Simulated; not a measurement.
Molecule: dimethyl(methylsulfanyl)borane, C3H9BS, net charge 0, singlet state. SMILES: CSB(C)C

Atoms: C1, S2, B3, C4, C5, H6, H7, H8, H9, H10, H11, H12, H13, H14. Bonds: C1-S2, C1-H6, C1-H7, C1-H8, S2-B3, B3-C4, B3-C5, C4-H9, C4-H10, C4-H11, C5-H12, C5-H13, C5-H14.

Optimised bond lengths (Å) and angles (degrees) at several levels: PBE/def2-TZVP with the program; r2SCAN/def2-TZVP with the program; B3LYP-D3(BJ)/def2-TZVP with the program.

| coordinate | PBE/def2-TZVP | r2SCAN/def2-TZVP | B3LYP-D3(BJ)/def2-TZVP |
|---|---|---|---|
| C1-S2 | 1.824 | 1.817 | [?] |
| C1-H6 | 1.097 | 1.089 | [?] |
| S2-B3 | 1.796 | 1.791 | [?] |
| B3-C4 | 1.576 | 1.569 | [?] |
| B3-C5 | 1.577 | 1.571 | [?] |
| C4-H9 | 1.104 | 1.097 | [?] |
| C4-H10 | 1.099 | 1.092 | [?] |
| C5-H12 | 1.103 | 1.096 | [?] |
| S2-C1-H6 | 110.9 | 110.8 | 110.8 |
| S2-C1-H7 | 107.2 | 107.3 | 107.3 |

Q: What belongs in the gaps?

A: 
- C1-S2, B3LYP-D3(BJ)/def2-TZVP: 1.823
- C1-H6, B3LYP-D3(BJ)/def2-TZVP: 1.088
- S2-B3, B3LYP-D3(BJ)/def2-TZVP: 1.792
- B3-C4, B3LYP-D3(BJ)/def2-TZVP: 1.571
- B3-C5, B3LYP-D3(BJ)/def2-TZVP: 1.572
- C4-H9, B3LYP-D3(BJ)/def2-TZVP: 1.096
- C4-H10, B3LYP-D3(BJ)/def2-TZVP: 1.091
- C5-H12, B3LYP-D3(BJ)/def2-TZVP: 1.095
